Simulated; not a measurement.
Tm+, configuration [Kr] 4d10 4f14 5s1 5p6 6s1 (not the ground configuration).

Method: scalar-relativistic Kohn-Sham, BLYP, spin-polarised, spherical densities, point nucleus; open shells are filled with parallel spins first (spin-orbit coupling, left out, can overturn this in heavy ions); computed with a radial shooting solver on a logarithmic mesh with Libxc functionals.

Energy parts (eV):
total: -369156.45
kinetic: 401309.80
electron-nucleus: -907047.78
Hartree: 144363.33
exchange-correlation: -7781.79

Orbitals (lengths in bohr, moments of r in powers of bohr; <r^-3> diverges for s and p1/2; r(max) is where P^2 peaks; r(90%) holds 90 % of the orbital's charge):
| orbital | occ. | eigenvalue (eV) | <r^-3> | r(90%) | r(max) |
|---|---|---|---|---|---|
| 1s up | 1 | -59304.32 | - | 0.0363 | 0.01261 |
| 1s down | 1 | -59304.19 | - | 0.0363 | 0.01261 |
| 2s up | 1 | -10009.45 | - | 0.131 | 0.07188 |
| 2s down | 1 | -10009.38 | - | 0.131 | 0.07188 |
| 2p up | 3 | -8838.012 | 15140 | 0.123 | 0.05854 |
| 2p down | 3 | -8837.932 | 15140 | 0.123 | 0.05854 |
| 3s up | 1 | -2252.033 | - | 0.324 | 0.2032 |
| 3s down | 1 | -2251.964 | - | 0.324 | 0.2032 |
| 3p up | 3 | -1897.394 | 3282 | 0.329 | 0.2001 |
| 3p down | 3 | -1897.323 | 3282 | 0.329 | 0.2001 |
| 3d up | 5 | -1459.811 | 433.6 | 0.311 | 0.1632 |
| 3d down | 5 | -1459.739 | 433.6 | 0.311 | 0.1632 |
| 4s up | 1 | -446.8318 | - | 0.716 | 0.4644 |
| 4s down | 1 | -446.7046 | - | 0.716 | 0.4644 |
| 4p up | 3 | -330.4853 | 740.1 | 0.771 | 0.4858 |
| 4p down | 3 | -330.3394 | 740.3 | 0.770 | 0.4858 |
| 4d up | 5 | -176.1039 | 81.87 | 0.864 | 0.5016 |
| 4d down | 5 | -175.8937 | 81.98 | 0.863 | 0.5016 |
| 4f up | 7 | -8.4290 | 10.92 | 1.50 | 0.4993 |
| 4f down | 7 | -7.9749 | 11.02 | 1.49 | 0.4987 |
| 5s up | 1 | -60.4728 | - | 1.78 | 1.094 |
| 5s down | 0 | -59.5010 | - | 1.79 | 1.094 |
| 5p up | 3 | -34.0864 | 89.62 | 2.18 | 1.257 |
| 5p down | 3 | -33.2059 | 88.79 | 2.19 | 1.260 |
| 5d up | 0 | -7.0654 | 2.896 | 4.43 | 1.975 |
| 5d down | 0 | -6.4308 | 2.794 | 4.52 | 1.990 |
| 6s up | 1 | -9.5990 | - | 5.12 | 3.080 |
| 6s down | 0 | -8.9970 | - | 5.19 | 3.081 |
| 6p up | 0 | -5.7450 | 7.733 | 6.70 | 3.974 |
| 6p down | 0 | -5.2377 | 7.231 | 6.95 | 4.056 |

The highest occupied level is 4f down at -7.975 eV. The configuration is held as typed, so some empty levels lie below it. The density falls to 0.001 e/bohr^3 at r = 4.37 bohr. Spin moment in Bohr magnetons: 2. Summed over all electrons, <r^2> = 51.92 bohr^2, which gives a Langevin (diamagnetic) susceptibility term of -41.1 x 10^-6 cm^3/mol.

Run time: the run behind this needed 0.46 s (wall time) on one thread (processor not recorded).
